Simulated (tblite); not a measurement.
C6H11F2NSi.
Numbering: `[CH2:1]=[CH:2]/[C:3]([CH3:4])=[N:5]\[C@@H:6]([SiH3:7])[CH:8]([F:9])[F:10]` (hydrogens: H11, H12 on C1; H13 on C2; H14, H15, H16 on C4; H17 on C6; H18, H19, H20 on Si7; H21 on C8)

A start from a force field or distance geometry was refined with GFN2-xTB geometry optimisation, gas phase in tblite 0.8.0. Values at the start:

| coordinate | start |
| --- | --- |
| C1=C2 | 1.308 Å |
| C1–H11 | 1.088 Å |
| C1–H12 | 1.103 Å |
| C2–C3 | 1.456 Å |
| C2–H13 | 1.087 Å |
| C3–C4 | 1.491 Å |
| C3=N5 | 1.263 Å |
| C4–H14 | 1.121 Å |
| N5–C6 | 1.434 Å |
| C6–Si7 | 1.889 Å |
| C6–C8 | 1.515 Å |
| C6–H17 | 1.097 Å |
| Si7–H18 | 1.467 Å |
| C8–F9 | 1.361 Å |
| C8–F10 | 1.378 Å |
| C8–H21 | 1.109 Å |
| C1–C2–C3 | 119.0° |
| C2–C3–C4 | 116.2° |
| C3–N5–C6 | 120.3° |
| C4–C3–N5 | 118.1° |
| N5–C6–C8 | 112.8° |
| C6–C8–F9 | 109.8° |
| Si7–C6–C8 | 106.2° |
| F9–C8–F10 | 109.8° |

How do these coordinates change at the GFN2-xTB level?

```
coordinate  GFN2-xTB (Å or °)  change
    C6–Si7              1.930  +0.041
    C4–H14              1.086  -0.035
    C1–H12              1.078  -0.025
    C8–F10              1.357  -0.021
     C1=C2              1.329  +0.021
     N5–C6              1.419  -0.015
    C1–H11              1.076  -0.012
    C8–H21              1.098  -0.011
     C3=N5              1.273  +0.010
     C3–C4              1.500  +0.009
   Si7–H18              1.459  -0.008
     C2–C3              1.463  +0.007
    C2–H13              1.082  -0.005
     C8–F9              1.363  +0.002
    C6–H17              1.099  +0.002
     C6–C8              1.514  -0.001
  C1–C2–C3              125.1    +6.1
  N5–C6–C8              107.0    -5.8
  C3–N5–C6              125.6    +5.3
 F9–C8–F10              105.2    -4.6
 Si7–C6–C8              109.0    +2.8
  C4–C3–N5              115.9    -2.2
  C2–C3–C4              118.1    +1.9
  C6–C8–F9              111.7    +1.9
```

The energy falls by 0.560 eV over 194 L-BFGS steps, the largest force on an atom goes from 2.19 to 0.010 eV/Å, and the atoms move by 0.942 Å rms after alignment. Among the bonds, C6–Si7 and C4–H16 change most and about equally (-0.040 to +0.041 Å). Bonds longer at the end by more than 0.005 Å: 5 of 20; shorter: 12. Among the dihedrals that turn most is C3–N5–C6–H17, from 37° to -33°. Rotational constants go from 1612, 737.6, 579.5 to 1667, 632.3, 544.9 MHz.

Its GFN2-xTB frequencies are all real (lowest 28 cm⁻¹). The numbers are those of one conformer. 3 starts were optimised and ended at 0.00, 0.01 and 3.19 kcal/mol (GFN2-xTB); the lowest of these is shown.

The numbers are calculated, not measured.

Wall times with 21 atoms in the input: GFN2-xTB harmonic vibrations run, 0.85 s; GFN2-xTB geometry optimisation, 1.6 s. They ran on one thread of Arm Neoverse V2. Each time covers all that its run computed. The hosts were shared with other jobs, which can slow a run.
